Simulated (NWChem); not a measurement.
System: C₆H₁₀AlN; SMILES of its parts [CH3][AlH2].c1ccncc1

Here is an NWChem input.

```
start job
memory heap 200 mb stack 900 mb global 1100 mb
geometry units angstroms noautoz
  Al    -0.711858    -2.029846    -0.007720
  H     -1.568139    -2.085805    -1.372456
  H     -1.589400    -2.088363     1.343369
  C      1.060048    -2.919313     0.004571
  H      1.673985    -2.697434    -0.886069
  H      0.915809    -4.014250     0.007984
  H      1.665055    -2.690581     0.899576
  C      0.273512     2.709763     0.001301
  C     -1.038535     2.239135     0.004155
  C     -1.254018     0.867645     0.002813
  N     -0.245498    -0.012884    -0.001270
  C      1.015105     0.433352    -0.003836
  C      1.318782     1.790480    -0.002682
  H      0.477937     3.783197     0.002265
  H     -1.889080     2.922800     0.007492
  H     -2.262215     0.443029     0.005291
  H      1.795442    -0.331728    -0.006808
  H      2.361238     2.113204    -0.004891
end
basis spherical
  Al library def2-svp
  H library def2-svp
  C library def2-svp
  N library def2-svp
end
dft
  xc becke97-2
  iterations 150
  mulliken
end
task dft energy
```

Coordinates come from a PBE0/def2-SVP optimisation. No frequency run checked for a minimum.

**Question.** Give the results of this calculation. (B97-2/def2-SVP.) Quantities: energy (Ha); highest occupied level (eV); orbital gap (eV); dipole (D).

**Answer.** The energy (Ha) is -531.47 and the highest occupied level (eV) is -6.60. The orbital gap (eV) comes out as 4.49 and the dipole (D) is 7.10.
